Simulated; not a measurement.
Cu(pzH)F (C₃H₄CuFN₂). Total charge 0; triplet. Geometry PBE-D4/def2-SVP, that of the neutral singlet.

```xyz
11

Cu    1.3845   -1.1080    1.7788
N     0.3562   -0.3427    0.4429
C    -0.2674   -0.9067   -0.6149
C    -0.9424    0.0734   -1.3746
C    -0.6947    1.2772   -0.7179
N     0.0827    0.9804    0.3582
H    -0.1964   -1.9884   -0.7715
H    -1.5335   -0.0746   -2.2833
H    -1.0066    2.3050   -0.9304
H     0.4609    1.6088    1.0684
F     2.3567   -1.8244    3.0443
```

At PBE0-D4/def2-TZVP a singlet of charge 0 lies 3.93 eV below the triplet at the same geometry.

Q: Estimate the α-spin orbital energies around the gap (eV) with PBE-D4/def2-TZVP, r2SCAN-D4/def2-TZVP, PBE0-D4/def2-TZVP.

A: 
| orbital | PBE-D4/def2-TZVP | r2SCAN-D4/def2-TZVP | PBE0-D4/def2-TZVP |
| --- | --- | --- | --- |
| HOMO−5 | -7.51 | -7.80 | -9.50 |
| HOMO−4 | -6.97 | -7.37 | -8.83 |
| HOMO−3 | -6.82 | -7.12 | -8.74 |
| HOMO−2 | -6.73 | -6.97 | -8.47 |
| HOMO−1 | -6.66 | -6.80 | -8.31 |
| HOMO | -1.95 | -2.26 | -3.18 |
| LUMO | -1.21 | -0.83 | -0.36 |
| LUMO+1 | -0.29 | -0.09 | 0.64 |
| LUMO+2 | -0.12 | 0.42 | 0.77 |
| LUMO+3 | 0.86 | 1.52 | 1.72 |
| LUMO+4 | 1.44 | 2.17 | 2.28 |
| LUMO+5 | 1.56 | 2.24 | 2.35 |
| β HOMO | -6.38 | -6.54 | -7.47 |
| β LUMO | -5.84 | -5.63 | -4.97 |

Wall times with 11 atoms in the input: PBE-D4/def2-TZVP single point, 8 s; r2SCAN-D4/def2-TZVP single point, 11 s; PBE0-D4/def2-TZVP single point, 43 s. They ran on 4 threads of Intel Xeon at 2.7 GHz. The times give a sense of scale, and aren't a controlled comparison. The hosts were shared with other jobs. The program was a development build.
